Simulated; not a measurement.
Charge is removed step by step from the 6p level of Fm, starting from [Rn] 5f12 7s2. Calculated with a radial shooting solver on a logarithmic mesh with Libxc functionals: scalar-relativistic Kohn-Sham, PBE, spin-unpolarised, spherical densities, point nucleus.

removed (e)	E - E(0) (eV)	eigenvalue (eV)	E minus straight line (eV)
0	0.000	-24.899	0.000
0.1	2.533	-25.881	-0.467
0.2	5.165	-26.884	-0.834
0.3	7.899	-27.905	-1.101
0.4	10.735	-28.942	-1.265
0.5	13.676	-29.996	-1.324
0.6	16.723	-31.065	-1.277
0.7	19.877	-32.148	-1.122
0.8	23.140	-33.244	-0.859
0.9	26.514	-34.352	-0.485
1	29.998	-35.473	0.000

Removing the whole electron costs 29.998 eV by Delta-SCF, against 24.899 eV from minus the eigenvalue at the starting occupation. Slater's transition state (half an electron removed) gives 29.996 eV. Integrating minus the eigenvalue over the occupation (Janak's theorem) gives 30.059 eV. In this scalar-relativistic scheme the density is built from large components alone, so the theorem holds only approximately. The mean slope of the eigenvalue, de/dn, is 10.6 eV per electron.

Run times: 11 timed runs behind this took 0.16 to 0.19 s of wall time each (median 0.17 s), on one thread (processor not recorded).
